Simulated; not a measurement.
`C[Se]B(F)Cl` + `OC(F)(F)F` → `FB(Cl)OC(F)(F)F` + `C[SeH]` at 500 K and 1 bar (ligand exchange at a B–Se bond).

Program: an electronic-structure code. Geometries: PBE0-D4/def2-TZVP. ΔE: electronic, gas phase. CCSD(T)/CBS is the MP2 limit (def2-TZVPP, def2-QZVPP) plus CCSD(T) − MP2 in def2-TZVPP, frozen cores. For Se outer-core shells are correlated without core-valence functions, which leaves a few kJ/mol of doubt a bond. Scalar relativity is left out up to krypton. One conformer a species, not always the lowest.

| species | CCSD(T)/CBS energy (Eh) | H − E (kJ/mol) | S (J/(mol·K)) |
| --- | --- | --- | --- |
| `C[Se]B(F)Cl` | -3025.05449 | 163.2 | 407.1 |
| `OC(F)(F)F` | -413.21409 | 107.2 | 331.6 |
| `FB(Cl)OC(F)(F)F` | -997.12510 | 121.0 | 432.8 |
| `C[SeH]` | -2441.15625 | 142.1 | 299.3 |

H − E and S are ideal-gas, rigid-rotor, harmonic terms from PBE0-D4/def2-TZVP, for one conformer and one mirror image of each species. 1 Eh = 2625.50 kJ/mol, R = 8.31446 J/(mol·K).

Q: By hand: ΔE, ΔH, ΔS and ΔG.

A: ΔE = (-997.12510) + (-2441.15625) − (-3025.05449) − (-413.21409) = -0.01277 Eh = -33.5 kJ/mol. Δ(H − E) = 121.0 + 142.1 − 163.2 − 107.2 = -7.3, so ΔH = -40.8 kJ/mol. ΔS = 432.8 + 299.3 − 407.1 − 331.6 = -6.6 J/(mol·K). ΔG = -40.8 − 500 × (-6.6)/1000 = -37.5 kJ/mol.

Q: By hand: the equilibrium constant, and the temperature at which ΔG would vanish if ΔH and ΔS stayed fixed.

A: log₁₀ K = −ΔG/(RT ln 10) = 3.9. ΔG = 0 at ΔH/ΔS = 6182 K, far beyond where these terms or the molecules hold.

The number of gas molecules stays the same, so ΔS is small and ΔH decides. A doubt of 5 kJ/mol in ΔE shifts log₁₀ K by 0.5 here. Other conformers and mirror images would add mixing entropy, several J/(mol·K) or more a flexible species. Modes under 60 cm⁻¹, often nearly free rotors, make the harmonic entropy too high. These are equilibria of isolated gas molecules and say nothing of rates. Largest T1 diagnostic: 0.012 (customary marks: 0.02 for closed shells, 0.045 for open ones).

Wall-clock times of runs on species here (6 to 8 atoms): PBE0-D4/def2-TZVPP single point (4 runs), 1.5 to 4.9 s each on 2 to 4 threads; PBE0-D4/def2-TZVP vibrational analysis (4 runs), 43 s to 1.8 min each on 2 to 4 threads, plus one NVIDIA H100 GPU for one of the runs. They ran on AMD EPYC 7R13 or Intel Xeon Platinum 8581C (where recorded). Some hosts and some GPUs were shared, and the program was a development build.
